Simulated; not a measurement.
`[CH3][GeH]([CH3])[CH3]` + `BO[SiH]([SiH3])Cl` → `[BH2][GeH]([CH3])[CH3]` + `CO[SiH]([SiH3])Cl`  (redistribution)

Gas-phase electronic energies from the program, PBE0-D4/def2-TZVP geometries. CCSD(T)/CBS is the MP2 limit (def2-TZVPP, def2-QZVPP) plus CCSD(T) − MP2 in def2-TZVPP, frozen cores. Functionals use def2-TZVPP. B3LYP here is the variant with VWN-RPA as its local correlation; programs differ in this. For Ge outer-core shells are correlated without core-valence functions, which leaves a few kJ/mol of doubt a bond. Scalar relativity is left out up to krypton. One conformer a species, not always the lowest.

```json
{"level": "PBE-D4", "ΔE (kcal/mol)": "53.6"}
{"level": "PBE0-D4", "ΔE (kcal/mol)": "54.5"}
{"level": "B3LYP-D4", "ΔE (kcal/mol)": "55.3"}
{"level": "ωB97X-V", "ΔE (kcal/mol)": "54.7"}
{"level": "PBE", "ΔE (kcal/mol)": "53.5"}
{"level": "MP2/def2-TZVPP", "ΔE (kcal/mol)": "58.8"}
{"level": "HF/CBS(def2)", "ΔE (kcal/mol)": "55.9"}
{"level": "CCSD/CBS(def2)", "ΔE (kcal/mol)": "55.7"}
```

(1) What does CCSD(T)/CBS give? (Estimate.)

Largest T1 diagnostic among the species: 0.013.

## Answers

(1) The program gave: +55.9 kcal/mol. The listed levels differ from it by -2.3, -1.4, -0.6, -1.2, -2.4, 2.9, 0.0, -0.2 kcal/mol.

From PBE to PBE0 (25 % exact exchange), in def2-TZVPP and without D4, ΔE moves by +0.9 kcal/mol.

CCSD(T)/CBS has its own doubt, a few kJ/mol and more with outer-core shells, so smaller differences from it don't rank the levels.

Wall-clock times of runs on species here (11 to 14 atoms): PBE-D4/def2-TZVPP single point (4 runs), 2 to 3.1 s each; B3LYP-D4/def2-TZVPP single point (4 runs), 4.1 to 7 s each; PBE0-D4/def2-TZVP relaxation (4 runs), 10 to 59 s each; CCSD(T)/def2-TZVPP single point (4 runs), 2.8 to 3.7 min each. They ran on 4 threads of various Arm Neoverse and Intel Xeon processors. The hosts were shared, and the program was a development build.
